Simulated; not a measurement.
**Molecular dynamics of AlFH₃NO**

Input:

```yaml
crystal:
  periodic: [false, false, false]
  atoms:
    - { symbol: Al, position_ang: [0.04127, -0.064107, -0.107719] }
    - { symbol: F, position_ang: [-0.133988, 0.469036, 1.441696] }
    - { symbol: "N", position_ang: [1.633525, -0.144282, -0.852428] }
    - { symbol: H, position_ang: [1.715248, -0.223301, -1.894347] }
    - { symbol: H, position_ang: [2.398852, 0.499835, -0.540727] }
    - { symbol: O, position_ang: [-1.274365, -0.742116, -0.99814] }
    - { symbol: H, position_ang: [-2.067142, -0.641765, -0.339835] }
basis:
  gaussian: { orbitals: STO-3G }
hamiltonian:
  xc: pbe
md:
  timestep: 0.5
  n_steps: 150
  ensemble: nve
  temperature: 2000.0
  initial_velocities: maxwell_boltzmann
  seed: 788740
```

Command:

```bash
$ dft run input.yaml --threads 1 --pin off --max-ram 2048MiB --backend cpu --events-out ev --progress --plain --runs-dir out
```

It starts from a relaxed structure.

Output, in part (one step line in 6, the closing report, with atoms numbered from 0):

```
md step     0: t =     0.00 fs  T =  2000.0 K  F+E_penalty+E_count = -12723.80168128 eV  E_kin = 1.292600 eV  conserved = -12722.50908129 eV  (23 SCF iters)
md step     6: t =     3.00 fs  T =  1539.2 K  F+E_penalty+E_count = -12723.49979221 eV  E_kin = 0.994815 eV  conserved = -12722.50497765 eV  (27 SCF iters)
md step    12: t =     6.00 fs  T =   952.7 K  F+E_penalty+E_count = -12723.11903726 eV  E_kin = 0.615716 eV  conserved = -12722.50332124 eV  (27 SCF iters)
md step    18: t =     9.00 fs  T =   823.3 K  F+E_penalty+E_count = -12723.03946367 eV  E_kin = 0.532068 eV  conserved = -12722.50739560 eV  (26 SCF iters)
md step    24: t =    12.00 fs  T =   448.0 K  F+E_penalty+E_count = -12722.79237369 eV  E_kin = 0.289570 eV  conserved = -12722.50280387 eV  (26 SCF iters)
md step    30: t =    15.00 fs  T =   669.1 K  F+E_penalty+E_count = -12722.93669747 eV  E_kin = 0.432448 eV  conserved = -12722.50424937 eV  (27 SCF iters)
md step    36: t =    18.00 fs  T =  1041.4 K  F+E_penalty+E_count = -12723.17949198 eV  E_kin = 0.673029 eV  conserved = -12722.50646253 eV  (24 SCF iters)
md step    42: t =    21.00 fs  T =  1041.2 K  F+E_penalty+E_count = -12723.17516459 eV  E_kin = 0.672954 eV  conserved = -12722.50221042 eV  (26 SCF iters)
md step    48: t =    24.00 fs  T =  1262.5 K  F+E_penalty+E_count = -12723.32086092 eV  E_kin = 0.815971 eV  conserved = -12722.50489027 eV  (26 SCF iters)
md step    54: t =    27.00 fs  T =  1255.1 K  F+E_penalty+E_count = -12723.31722685 eV  E_kin = 0.811180 eV  conserved = -12722.50604647 eV  (26 SCF iters)
md step    60: t =    30.00 fs  T =   855.8 K  F+E_penalty+E_count = -12723.05568524 eV  E_kin = 0.553102 eV  conserved = -12722.50258348 eV  (27 SCF iters)
md step    66: t =    33.00 fs  T =   694.8 K  F+E_penalty+E_count = -12722.95332025 eV  E_kin = 0.449056 eV  conserved = -12722.50426462 eV  (26 SCF iters)
md step    72: t =    36.00 fs  T =   718.5 K  F+E_penalty+E_count = -12722.96936619 eV  E_kin = 0.464387 eV  conserved = -12722.50497955 eV  (25 SCF iters)
md step    78: t =    39.00 fs  T =   805.7 K  F+E_penalty+E_count = -12723.02444852 eV  E_kin = 0.520698 eV  conserved = -12722.50375025 eV  (26 SCF iters)
md step    84: t =    42.00 fs  T =   865.0 K  F+E_penalty+E_count = -12723.06252705 eV  E_kin = 0.559029 eV  conserved = -12722.50349854 eV  (26 SCF iters)
md step    90: t =    45.00 fs  T =  1141.9 K  F+E_penalty+E_count = -12723.24303686 eV  E_kin = 0.738040 eV  conserved = -12722.50499682 eV  (26 SCF iters)
md step    96: t =    48.00 fs  T =  1316.9 K  F+E_penalty+E_count = -12723.35624045 eV  E_kin = 0.851091 eV  conserved = -12722.50514941 eV  (26 SCF iters)
md step   102: t =    51.00 fs  T =  1110.3 K  F+E_penalty+E_count = -12723.22137635 eV  E_kin = 0.717600 eV  conserved = -12722.50377645 eV  (27 SCF iters)
md step   108: t =    54.00 fs  T =   785.5 K  F+E_penalty+E_count = -12723.01143717 eV  E_kin = 0.507680 eV  conserved = -12722.50375703 eV  (28 SCF iters)
md step   114: t =    57.00 fs  T =   671.1 K  F+E_penalty+E_count = -12722.93838124 eV  E_kin = 0.433757 eV  conserved = -12722.50462397 eV  (28 SCF iters)
md step   120: t =    60.00 fs  T =   671.2 K  F+E_penalty+E_count = -12722.93699687 eV  E_kin = 0.433777 eV  conserved = -12722.50321981 eV  (28 SCF iters)
md step   126: t =    63.00 fs  T =   893.1 K  F+E_penalty+E_count = -12723.08120640 eV  E_kin = 0.577215 eV  conserved = -12722.50399113 eV  (27 SCF iters)
md step   132: t =    66.00 fs  T =  1265.0 K  F+E_penalty+E_count = -12723.32328415 eV  E_kin = 0.817576 eV  conserved = -12722.50570780 eV  (27 SCF iters)
md step   138: t =    69.00 fs  T =  1183.1 K  F+E_penalty+E_count = -12723.26711477 eV  E_kin = 0.764611 eV  conserved = -12722.50250358 eV  (28 SCF iters)
md step   144: t =    72.00 fs  T =  1202.4 K  F+E_penalty+E_count = -12723.28223910 eV  E_kin = 0.777110 eV  conserved = -12722.50512904 eV  (26 SCF iters)
md step   150: t =    75.00 fs  T =  1106.5 K  F+E_penalty+E_count = -12723.21990604 eV  E_kin = 0.715128 eV  conserved = -12722.50477780 eV  (24 SCF iters)
Total energy: -12723.21992496 eV, -467.5697081340 hartree
Atom 0 at     0.039056    -0.134047    -0.087089 Å, force     0.842101     0.553285     1.278804 eV/Å
Atom 1 at    -0.113935     0.494776     1.435932 Å, force    -0.296592    -0.132562    -0.248730 eV/Å
Atom 2 at     1.621819     0.027515    -0.859333 Å, force    -2.657574    -2.023772    -3.410817 eV/Å
Atom 3 at     1.407894    -0.785610    -1.620413 Å, force     0.912657     1.891642     0.837779 eV/Å
Atom 4 at     2.573500    -0.236647    -0.617745 Å, force     1.558081    -0.289972     1.397525 eV/Å
Atom 5 at    -1.281708    -0.725005    -1.036227 Å, force     0.369559     0.133739     0.185621 eV/Å
Atom 6 at    -1.973917    -0.614835    -0.279835 Å, force    -0.728232    -0.132360    -0.040182 eV/Å
Dipole moment:    -0.046110    -0.254709     0.178748 e Å
```

All steps were run. The conserved energy stayed within 1.2 meV per atom of its start (net change 0.61 meV per atom), so the integration is sound. Over the second half the temperature averaged 0.50 of the 2000 K drawn at the start: a run that starts near a minimum puts about half its kinetic energy into the potential. A run of 0.075 ps of so small a system gives no equilibrium averages. Limits of this set-up: minimal basis.

The same pairs are bonded in the first frame and the last. Pairs count as bonded within 1.25 times the sum of covalent radii (0.12 Å more for H–H).

Last frame:

```xyz
7
Properties=species:S:1:pos:R:3
Al 0.039 -0.134 -0.087
F -0.114 0.495 1.436
N 1.622 0.028 -0.859
H 1.408 -0.786 -1.620
H 2.574 -0.237 -0.618
O -1.282 -0.725 -1.036
H -1.974 -0.615 -0.280
```

The run took 2.8 min on 1 thread of Arm Neoverse V1, on a shared host, peak memory 0.075 GiB.
